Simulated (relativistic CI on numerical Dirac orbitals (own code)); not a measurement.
## Dy IV: computed level list

Computed by Dirac-Coulomb-Breit CI, separate exchange-only KLI orbitals for each configuration, model QED, valence Slater integrals scaled by 0.75 (own radial code, finite nucleus).

Configurations in the expansion (outside the closed core [Xe]): 4f⁹.

The lowest level is 4f⁹ ⁶H°15/2, with 92 % of that term; Hund's rules for 4f⁹ give ⁶H° with J = 15/2, in agreement.

| No. | Configuration | Term | J | E (cm⁻¹) | % | Next component (%) | Landé g | jj configuration (%) |
| --- | --- | --- | --- | --- | --- | --- | --- | --- |
| 1 | 4f⁹ | ⁶H° | 15/2 | 0.0 | 92 | 8 ⁴I° | 1.321 | 4f5/2^5 4f7/2^4 (43) |
| 2 | 4f⁹ | ⁶H° | 13/2 | 3551.1 | 95 | 4 ⁴I° | 1.274 | 4f5/2^5 4f7/2^4 (54) |
| 3 | 4f⁹ | ⁶H° | 11/2 | 5811.3 | 89 | 5 ⁴G° | 1.207 | 4f5/2^4 4f7/2^5 (52) |
| 4 | 4f⁹ | ⁶H° | 9/2 | 7600.1 | 89 | 7 ⁴G° | 1.079 | 4f5/2^4 4f7/2^5 (34) |
| 5 | 4f⁹ | ⁶F° | 11/2 | 7965.4 | 91 | 5 ⁴G° | 1.436 | 4f5/2^5 4f7/2^4 (49) |
| 6 | 4f⁹ | ⁶F° | 9/2 | 8924.1 | 80 | 15 ⁴F° | 1.405 | 4f5/2^5 4f7/2^4 (40) |
| 7 | 4f⁹ | ⁶H° | 7/2 | 9015.9 | 90 | 8 ⁴G° | 0.839 | 4f5/2^4 4f7/2^5 (38) |
| 8 | 4f⁹ | ⁶H° | 5/2 | 10055.4 | 90 | 10 ⁴G° | 0.316 | 4f5/2^4 4f7/2^5 (37) |
| 9 | 4f⁹ | ⁶F° | 7/2 | 10992.3 | 88 | 9 ⁴F° | 1.376 | 4f5/2^4 4f7/2^5 (41) |
| 10 | 4f⁹ | ⁶F° | 5/2 | 12434.4 | 90 | 5 ⁴D° | 1.302 | 4f5/2^4 4f7/2^5 (40) |
| 11 | 4f⁹ | ⁶F° | 3/2 | 13105.4 | 86 | 10 ⁴D° | 1.072 | 4f5/2^4 4f7/2^5 (50) |
| 12 | 4f⁹ | ⁶F° | 1/2 | 13685.4 | 87 | 12 ⁴D° | -0.577 | 4f5/2^5 4f7/2^4 (40) |
| 13 | 4f⁹ | ⁴I° | 15/2 | 17788.1 | 44 | 19 ²K° | 1.119 | 4f7/2^3 (58) |
| 14 | 4f⁹ | ⁴F° | 9/2 | 18263.8 | 56 | 18 ⁴G° | 1.291 | 4f5/2^4 4f7/2^5 (36) |
| 15 | 4f⁹ | ⁴M° | 21/2 | 20110.8 | 92 | 8 ²N° | 1.134 | 4f5/2^5 4f7/2^4 (68) |
| 16 | 4f⁹ | ⁴G° | 11/2 | 20257.0 | 86 | 5 ⁶H° | 1.257 | 4f5/2^5 4f7/2^4 (39) |
| 17 | 4f⁹ | ⁴K° | 17/2 | 20998.8 | 43 | 24 ⁴L° | 1.092 | 4f5/2^5 4f7/2^4 (94) |
| 18 | 4f⁹ | ⁴M° | 19/2 | 21418.7 | 59 | 35 ⁴L° | 1.095 | 4f5/2^5 4f7/2^4 (66) |
| 19 | 4f⁹ | ⁴I° | 13/2 | 21704.3 | 64 | 20 ⁴K° | 1.066 | 4f5/2^5 4f7/2^4 (59) |
| 20 | 4f⁹ | ⁴F° | 7/2 | 22717.6 | 54 | 21 ⁴G° | 1.192 | 4f5/2^5 4f7/2^4 (43) |
| 21 | 4f⁹ | ⁴M° | 15/2 | 23720.6 | 51 | 22 ⁴I° | 0.946 | 4f5/2^4 4f7/2^5 (64) |
| 22 | 4f⁹ | ⁴I° | 11/2 | 23915.0 | 75 | 13 ⁴K° | 0.954 | 4f5/2^4 4f7/2^5 (48) |
| 23 | 4f⁹ | ²P° | 3/2 | 24214.7 | 28 | 28 ⁴D° | 1.378 | 4f7/2^3 (59) |
| 24 | 4f⁹ | ⁴M° | 17/2 | 25219.8 | 59 | 40 ⁴K° | 1.049 | 4f5/2^4 4f7/2^5 (89) |
| 25 | 4f⁹ | ⁴I° | 9/2 | 25526.5 | 86 | 12 ²H° | 0.757 | 4f5/2^4 4f7/2^5 (40) |
| 26 | 4f⁹ | ⁴F° | 5/2 | 25734.9 | 32 | 18 ⁴P° | 1.145 | 4f5/2^4 4f7/2^5 (36) |
| 27 | 4f⁹ | ⁴L° | 19/2 | 26324.2 | 56 | 38 ⁴M° | 1.116 | 4f5/2^4 4f7/2^5 (73) |
| 28 | 4f⁹ | ⁴K° | 15/2 | 26401.6 | 57 | 16 ⁴L° | 1.054 | 4f5/2^4 4f7/2^5 (53) |
| 29 | 4f⁹ | ⁴G° | 9/2 | 26541.8 | 47 | 23 ⁴F° | 1.151 | 4f5/2^3 4f7/2^6 (34) |
| 30 | 4f⁹ | ²F° | 7/2 | 27484.8 | 31 | 26 ⁴F° | 1.186 | 4f5/2^5 4f7/2^4 (40) |
| 31 | 4f⁹ | ⁶P° | 5/2 | 27593.6 | 35 | 21 ⁴D° | 1.498 | 4f5/2^4 4f7/2^5 (39) |
| 32 | 4f⁹ | ⁴D° | 7/2 | 28068.2 | 32 | 30 ⁶P° | 1.324 | 4f5/2^5 4f7/2^4 (38) |
| 33 | 4f⁹ | ⁴G° | 5/2 | 28348.1 | 35 | 21 ⁴D° | 1.052 | 4f5/2^5 4f7/2^4 (50) |
| 34 | 4f⁹ | ⁴K° | 13/2 | 28625.5 | 33 | 28 ⁴I° | 0.998 | 4f5/2^3 4f7/2^6 (40) |
| 35 | 4f⁹ | ⁴D° | 1/2 | 28668.5 | 47 | 30 ⁴P° | 0.835 | 4f5/2^5 4f7/2^4 (56) |
| 36 | 4f⁹ | ⁴H° | 13/2 | 29080.1 | 76 | 9 ⁴L° | 1.158 | 4f5/2^4 4f7/2^5 (67) |
| 37 | 4f⁹ | ⁴L° | 17/2 | 29227.0 | 68 | 15 ²L° | 1.071 | 4f5/2^4 4f7/2^5 (60) |
| 38 | 4f⁹ | ⁴F° | 3/2 | 29425.9 | 33 | 23 ²D° | 1.174 | 4f5/2^5 4f7/2^4 (57) |
| 39 | 4f⁹ | ⁴H° | 11/2 | 29910.6 | 73 | 9 ⁴I° | 1.118 | 4f5/2^4 4f7/2^5 (49) |
| 40 | 4f⁹ | ⁴G° | 9/2 | 30590.5 | 47 | 33 ⁴H° | 1.076 | 4f5/2^3 4f7/2^6 (41) |
| 41 | 4f⁹ | ⁴F° | 3/2 | 30660.8 | 49 | 30 ⁶P° | 1.213 | 4f5/2^4 4f7/2^5 (52) |
| 42 | 4f⁹ | ⁴F° | 5/2 | 30855.1 | 47 | 17 ⁴G° | 1.025 | 4f5/2^3 4f7/2^6 (48) |
| 43 | 4f⁹ | ⁴G° | 11/2 | 31037.7 | 50 | 28 ⁴K° | 1.100 | 4f5/2^4 4f7/2^5 (48) |
| 44 | 4f⁹ | ⁶P° | 7/2 | 31249.3 | 32 | 26 ⁴H° | 1.167 | 4f5/2^4 4f7/2^5 (49) |
| 45 | 4f⁹ | ⁴K° | 11/2 | 31383.8 | 51 | 20 ⁴G° | 0.936 | 4f5/2^3 4f7/2^6 (45) |

Energies count from the lowest computed level; ° marks odd parity. Filled j subshells are mostly left out of the jj labels.

The mean weight of the leading LS term, summed over parents, in these 45 levels is 62 %, and that of the leading jj configuration (from the same eigenvectors) 50 %, so LS coupling describes them better.

One configuration and one scale for all Slater integrals: terms of lower spin can come out thousands of cm⁻¹ low, and their order can be wrong.

Landé's interval rule says that E(J) − E(J−1) = AJ with one A. For the ground term the intervals give A = -297.0, -314.6, -325.2, -347.7, -473.5 cm⁻¹ for J = 7/2, 9/2, 11/2, 13/2, 15/2; the multiplet is inverted.

LS names give the leading component of a level, which can be under half, so a name can repeat, a term be missing and a line seem to break the LS rules.

The run behind this needed 0.37 s (wall time) on one thread (processor not recorded).
